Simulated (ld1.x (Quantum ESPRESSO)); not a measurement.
# Cutoff test, promethium (Pm), PAW

ld1.x (Quantum ESPRESSO) 7.5 input, shortened:

```
&input
   title='Pm', zed=61., rel=1, dft='PZ', iswitch=3,
   config='[Xe] 4f5 5d0 6s1 6p0'
 /
 &inputp
   pseudotype=3, lpaw=.true., tm=.true., lloc=-2, rcloc=2.35,
   nlcc=.true., new_core_ps=.true., rcore=1.15,
   which_augfun='BESSEL', rmatch_augfun=0.80
 /
8
5S  1  0   2.00   0.00  1.85  2.15  0.0
6S  2  0   1.00   0.00  1.85  2.15  0.0
5P  2  1   6.00   0.00  2.85  3.10  0.0
6P  3  1   0.00   0.00  2.85  3.10  0.0
4D  3  2  10.00   0.00  1.05  1.40  0.0
5D  4  2   0.00   0.00  1.05  1.40  0.0
4F  4  3   5.00   0.00  1.10  1.45  0.0
4F  4  3   0.00   0.45  1.10  1.45  0.0
 &test
   configts(1)='4d10 4f5 5s2 5p6 5d0 6s1 6p0'
 /
```

The pseudo-atom Hamiltonian at the reference potential is diagonalised in spherical Bessel functions j_l(qr) that vanish at 20 bohr, with q² up to the cutoff. All-electron valence levels (Ry): 5s -3.5377, 6s -0.6299, 5p -2.1224, 6p -0.3981, 4d -9.4603, 5d -0.5509, 4f -0.6192.

Question: How do the lowest levels (Ry) of each channel move with the cutoff, and are there ghosts?

Answer:

| cutoff (Ry) | s #1 | s #2 | s #3 | p #1 | p #2 | d #1 | d #2 | f #1 | Σ f·Δε (mRy) |
| --- | --- | --- | --- | --- | --- | --- | --- | --- | --- |
| 8 | -3.5251 | -0.6215 | -0.1949 | -2.1217 | -0.3587 | -0.5372 | -0.1498 | -0.0829 | 91950.4 |
| 15 | -3.5374 | -0.6288 | -0.1971 | -2.1224 | -0.3975 | -1.9630 | -0.4241 | -0.0839 | 77651.3 |
| 25 | -3.5376 | -0.6299 | -0.1974 | -2.1224 | -0.3980 | -8.0828 | -0.5398 | -0.0882 | 16429.9 |
| 40 | -3.5377 | -0.6299 | -0.1974 | -2.1224 | -0.3981 | -9.3887 | -0.5506 | -0.4357 | 1633.2 |
| 60 | -3.5377 | -0.6299 | -0.1974 | -2.1224 | -0.3981 | -9.4585 | -0.5508 | -0.6141 | 42.9 |
| 90 | -3.5377 | -0.6299 | -0.1974 | -2.1224 | -0.3981 | -9.4600 | -0.5509 | -0.6184 | 6.3 |
| 120 | -3.5377 | -0.6299 | -0.1974 | -2.1224 | -0.3981 | -9.4602 | -0.5509 | -0.6191 | 1.9 |
| 180 | -3.5377 | -0.6299 | -0.1974 | -2.1224 | -0.3981 | -9.4603 | -0.5509 | -0.6192 | 0.3 |
| 400 | -3.5377 | -0.6299 | -0.1974 | -2.1224 | -0.3981 | -9.4603 | -0.5509 | -0.6192 | 0.0 |

Result: no extra level below or beside the all-electron valence levels (s, p, d, f tested); 10 mRy is reached at 90 Ry and 1 mRy at 140 Ry.

Test run stopped at test 1 of 9 (negative rho).

Cost: the run behind this took 3.1 s (wall time) on one thread (processor not recorded).
